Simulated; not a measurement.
Al(SMe2)Cl3 (C₂H₆AlCl₃S). Total charge 0; triplet. Geometry PBE-D4/def2-SVP, that of the neutral singlet; atoms count from 1.

```xyz
13

Al   -0.988   -1.506    0.796
S     0.936   -0.299   -0.024
C     0.761    1.265    0.896
C     0.339    0.174   -1.681
H    -0.280    1.632    0.813
H     1.489    2.002    0.507
H     0.989    1.024    1.951
H    -0.674    0.614   -1.600
H     1.056    0.878   -2.142
H     0.292   -0.764   -2.266
Cl   -0.409   -1.798    2.821
Cl   -0.975   -3.161   -0.540
Cl   -2.537   -0.062    0.469
```

At PBE0-D4/def2-TZVP a singlet of charge 0 lies 6.03 eV below the triplet at the same geometry.

Q: Estimate the Mulliken populations from the PBE0/def2-TZVP orbitals of the program.

A: 
```csv
atom,charge (e),spin (α − β)
Al1,0.49,0.07
S2,-0.02,1.44
C3,-0.29,0.03
C4,-0.30,0.04
H5,0.15,0.08
H6,0.13,0.05
H7,0.15,0.02
H8,0.15,0.08
H9,0.13,0.05
H10,0.16,0.02
Cl11,-0.25,0.04
Cl12,-0.25,0.04
Cl13,-0.26,0.04
```
Mulliken values depend strongly on the basis.

Q: Where does the spin sit?

A: Summed by element: Al 0.07, S 1.44, C 0.07, H 0.30, Cl 0.11, of 2 unpaired in all. Largest on single atoms: S2 1.44, H5 0.08, H8 0.08.

Q: And the Mayer bond orders between heavy atoms (over 0.3)?

A: Al1–S2 0.60 (2.42 Å); Al1–Cl11 1.14 (2.13 Å); Al1–Cl12 1.13 (2.13 Å); Al1–Cl13 1.10 (2.14 Å); S2–C3 0.63 (1.82 Å); S2–C4 0.64 (1.82 Å).
